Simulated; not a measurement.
Reactions of `C[SiH](O)Cl`.

Gas-phase electronic energies from the program, PBE0-D4/def2-TZVP geometries. CBS: MP2 limit from def2 TZ/QZ plus the TZ coupled-cluster correction, frozen cores. This one scheme is used for every species, atoms too. DFT in def2-TZVPP. No spin–orbit coupling; open shells (•) take unrestricted orbitals. Elements past krypton have def2 core potentials. Bonds to Br, Ge, Sn are less sure, by a few kJ/mol each and by 10 to 20 or more in all where they break to atoms, as the def2 sets lack core-valence functions. Scalar relativity is left out up to krypton. One conformer a species, not always the lowest.

```json
{"reaction": "`C[SiH](O)Cl` → CH₃OH + `[SiH]Cl`", "MP2/CBS(def2) (eV)": "4.52", "ωB97X-V (eV)": "4.28", "HF/CBS(def2) (eV)": "4.08", "CCSD(T)/CBS(def2) (eV)": "4.24"}
{"reaction": "`C[SiH](O)Cl` + `C#[C][GeH2][OH]` → `[OH][GeH2][SiH](O)Cl` + `C#CC`", "MP2/CBS(def2) (eV)": "0.46", "ωB97X-V (eV)": "0.34", "HF/CBS(def2) (eV)": "0.53", "CCSD(T)/CBS(def2) (eV)": "0.41"}
{"reaction": "`C[SiH](O)Cl` + `N[SiH](O)O` → `O[SiH](O)N[SiH](O)Cl` + CH₄", "MP2/CBS(def2) (eV)": "-0.88", "ωB97X-V (eV)": "-0.86", "HF/CBS(def2) (eV)": "-0.86", "CCSD(T)/CBS(def2) (eV)": "-0.87"}
{"reaction": "`C[SiH](O)Cl` + `C=NC#N` → `C[Si](O)(Cl)C#N` + `C=N`", "MP2/CBS(def2) (eV)": "-0.97", "ωB97X-V (eV)": "-0.86", "HF/CBS(def2) (eV)": "-0.88", "CCSD(T)/CBS(def2) (eV)": "-0.95"}
{"reaction": "`C[SiH](O)Cl` + `F[SiH](Cl)[S][GeH3]` → `C[Si@@H](Cl)S[Si@@H](F)Cl` + `[OH][GeH3]`", "MP2/CBS(def2) (eV)": "0.70", "ωB97X-V (eV)": "0.67", "HF/CBS(def2) (eV)": "0.81", "CCSD(T)/CBS(def2) (eV)": "0.71"}
{"reaction": "`C[SiH](O)Cl` → `C[Si]Cl` + H₂O", "MP2/CBS(def2) (eV)": "3.23", "ωB97X-V (eV)": "3.20", "HF/CBS(def2) (eV)": "3.16", "CCSD(T)/CBS(def2) (eV)": "3.05"}
{"reaction": "`C[SiH](O)Cl` + `CC/C=C\\Br` → `C[Si](O)(Cl)Br` + `C=CCC`", "MP2/CBS(def2) (eV)": "-1.64", "ωB97X-V (eV)": "-1.57", "HF/CBS(def2) (eV)": "-1.67", "CCSD(T)/CBS(def2) (eV)": "-1.60"}
{"reaction": "`C[SiH](O)Cl` → `[CH2][SiH](O)Cl`• + H•", "MP2/CBS(def2) (eV)": "4.74", "ωB97X-V (eV)": "4.70", "HF/CBS(def2) (eV)": "3.53", "CCSD(T)/CBS(def2) (eV)": "4.74"}
{"reaction": "`C[SiH](O)Cl` + `[SiH3][O][Sn][O][SiH3]` → `C[SiH](O)O[SiH3]` + `[SiH3][O][Sn][Cl]`", "MP2/CBS(def2) (eV)": "-0.65", "ωB97X-V (eV)": "-0.68", "HF/CBS(def2) (eV)": "-0.88", "CCSD(T)/CBS(def2) (eV)": "-0.67"}
{"reaction": "`C[SiH](O)Cl` + `NCN[SiH2]N` → `C[SiH](N)Cl` + `N[SiH2]NCO`", "MP2/CBS(def2) (eV)": "0.44", "ωB97X-V (eV)": "0.39", "HF/CBS(def2) (eV)": "0.43", "CCSD(T)/CBS(def2) (eV)": "0.42"}
```

Largest T1 diagnostic: 0.016, for `C=NC#N`.

Wall times of runs on species here (3 to 14 atoms): PBE0-D4/def2-TZVPP single point (27 runs), 0.2 to 8 s each on 2 to 4 threads, plus one NVIDIA H100 GPU for 4 of the runs; wB97X-V/def2-TZVPP single point (27 runs), 0.5 to 17 s each on 2 to 4 threads, plus one NVIDIA H100 GPU for 4 of the runs; CCSD(T)/def2-TZVPP single point (27 runs), 0.3 s to 6.8 min each on 2 to 4 threads, plus one NVIDIA H100 GPU for 6 of the runs; PBE0-D4/def2-TZVP relaxation (27 runs), 0.8 to 82 s each on 2 to 4 threads, plus one NVIDIA H100 GPU for 5 of the runs; PBE0-D4/def2-TZVP vibrational analysis (21 runs), 0.8 s to 5.1 min each on 2 to 4 threads, plus one NVIDIA H100 GPU for 2 of the runs. They ran on various AMD EPYC, Arm Neoverse and Intel Xeon processors (where recorded). Some hosts and some GPUs were shared with other jobs. The program was a development build.
